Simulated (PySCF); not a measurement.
Gas-phase reaction: 2 Ge₂H₆ + 3 C₄H₈ (1-butene) + 2 C₂H₆ ⇌ 4 Ge(CH₃)₄

Energies from PySCF, thermal terms from the rigid-rotor harmonic-oscillator model, ideal gas at 1 bar. S°(298 K) at PBE0/def2-TZVP differs from the NASA 1993 table for C₄H₈ (1-butene) (-15 J/mol/K); whether the harmonic model or the table's entry is off was not settled. † marks an energy on the PBE0/def2-TZVP geometry and frequencies; other levels use their own. MP2 freezes the core. 6-31G* has spherical d functions here. All species are closed-shell singlets. B3LYP is the form with VWN-RPA correlation. Ge: all electrons, no relativistic terms. MP2 isn't extrapolated to the basis-set limit; its ΔH°(298 K) is -520.5 kJ in def2-SVP and -692.0 kJ in def2-TZVPP. The harmonic model lacks anharmonicity and excited electronic states, which grow with temperature; levels with a mode under 35 cm⁻¹ are left out. Internal rotation in Ge₂H₆, C₄H₈ (1-butene), C₂H₆, Ge(CH₃)₄ is treated as a harmonic vibration of one conformer, which makes the entropy rough.

```csv
level,"ΔE electronic, kJ","ΔH°(298 K), kJ","ΔS°(298 K), J/K","ΔG°(2500 K), kJ"
B3LYP/6-31G*,-486,-424,-419,449
B3LYP/def2-TZVP†,-527,-474,-422,396
MP2/def2-SVP†,-574,-521,-422,350
PBE/def2-TZVP†,-577,-524,-422,346
PBE0/def2-SVP†,-564,-511,-422,359
LDA/def2-TZVP†,-635,-582,-422,288
ωB97M-V/def2-TZVP†,-636,-583,-422,287
```
ΔH° is lowest at ωB97M-V/def2-TZVP† and highest at B3LYP/6-31G*. No reference value is set beside these.
